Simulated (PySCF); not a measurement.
**Question.** Write a Z-matrix for `FC(F)(C(OC)=O)F` as optimised with PBE0-D3(BJ)/def2-SVP.

**Answer.** 
Z-matrix in Å and degrees, rows numbered from 1:
```
C 
O   1  1.4221
C   2  1.3208  1  116.06
O   3  1.1951  2  126.65  1     0.39
C   3  1.5400  2  109.64  1  -179.05
F   5  1.3302  3  110.69  2   -56.71
F   5  1.3308  3  109.99  2    62.92
F   5  1.3200  3  110.30  2  -177.18
H   1  1.0995  2  110.44  3    61.38
H   1  1.0951  2  106.16  3  -178.93
H   1  1.0992  2  110.54  3   -59.06
```

The 3 C–O bonds span 1.195 Å (C3=O4, drawn double) to 1.422 Å (C1–O2, drawn single), a spread of 0.227 Å. Of the pairs four or more bonds apart, O4···H11 is among the closest relative to their van der Waals radii: 2.67 Å, 98 % of the sum of Bondi's values.

Computed, not measured: PySCF, PBE0-D3(BJ)/def2-SVP geometry optimisation, gas phase.

Point group: near Cs, missed by 0.10 Å at most; the miss may be what the optimiser left on a soft mode. Whether it is a minimum is left open (no frequencies). The numbers are those of one conformer (C1–O2–C3–O4 0°).

On one thread, Arm Neoverse V2, on a shared host, this took 42 s wall. These figures are those of the optimisation.
